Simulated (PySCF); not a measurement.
Spectrum to structure. Theory: TDDFT PBE0/def2-SVPD, vertical, gas phase, core orbitals frozen in the response in PySCF 2.14.0, density-fitted response routines. Geometries: GFN2-xTB, one conformer each.

| state | E (eV) | f | main configurations (H = HOMO, L = LUMO) |
| --- | --- | --- | --- |
| S1 | 4.71 | 0.976 | H→L (98%) |
| S2 | 5.61 | 0.0088 | H→L+1 (66%), H-1→L (25%) |
| S3 | 5.84 | 0.0086 | H→L+2 (90%) |
| S4 | 5.95 | 0.014 | H-1→L (50%), H-2→L (36%) |
| S5 | 6.06 | 0.0027 | H→L+3 (94%) |
| S6 | 6.44 | 0.0032 | H→L+4 (95%) |

Triplets computed (Tamm–Dancoff): 2.52, 4.06 eV.

Task: Which candidate is it? All have the formula C7H10O.
A. `C=C/C=C\C=C\CO`
B. `O=C[C@]12CC[C@H](C1)C2`
C. `C(=C)[C@H]1[C@@H](C)OC=C1`
D. `CC1=C(C)OC=CC1`
E. `O=C1[C@H]2CC[C@@H]1CC2`

Result: A. Its S1 lies at 4.71 eV; the nearest of the others has S1 at 5.03 eV. S1 is HOMO→LUMO (98%). Löwdin shares by element: HOMO carbon 66% or more (atoms not listed hold the other 34%); LUMO carbon 66% or more (atoms not listed hold the other 34%). At the same level the other candidates give, for their lowest levels:
- `O=C[C@]12CC[C@H](C1)C2`: 4.15 eV (f 0.000); 6.81 eV (f 0.002); 6.93 eV (f 0.034); 7.09 eV (f 0.030); 7.18 eV (f 0.081); T1 3.51 eV; HOMO -7.33, LUMO -0.88 eV
- `O=C1[C@H]2CC[C@@H]1CC2`: 4.33 eV (f 0.000); 6.42 eV (f 0.005); 6.96 eV (f 0.001); 7.17 eV (f 0.025); 7.28 eV (f 0.011); T1 3.76 eV; HOMO -6.86, LUMO -0.36 eV
- `C=C[C@@H]1C=CO[C@@H]1C`: 5.23 eV (f 0.047); 5.89 eV (f 0.025); 6.37 eV (f 0.061); 6.54 eV (f 0.016); 6.77 eV (f 0.051); T1 3.96 eV; HOMO -6.24, LUMO 0.00 eV
- `CC1=C(C)OC=CC1`: 5.03 eV (f 0.026); 5.37 eV (f 0.000); 6.04 eV (f 0.006); 6.29 eV (f 0.009); 6.37 eV (f 0.032); T1 3.74 eV; HOMO -5.82, LUMO 0.35 eV

The values belong to the conformer `[CH2:1]=[CH:2]/[CH:3]=[CH:4]\[CH:5]=[CH:6]\[CH2:7][OH:8]`: C1–C2–C3–C4 179°, C3–C4–C5–C6 179°, C5–C6–C7–O8 -9°, H–O8–C7–C6 -56°.

Timing: 5 timed runs behind this (TDDFT PBE0/def2-SVPD; inputs of 18 atoms) took 37 s to 1.8 min of wall time each (median 57 s), on one thread of Arm Neoverse V2 (where recorded). Some hosts were shared with other jobs, which can slow a run.
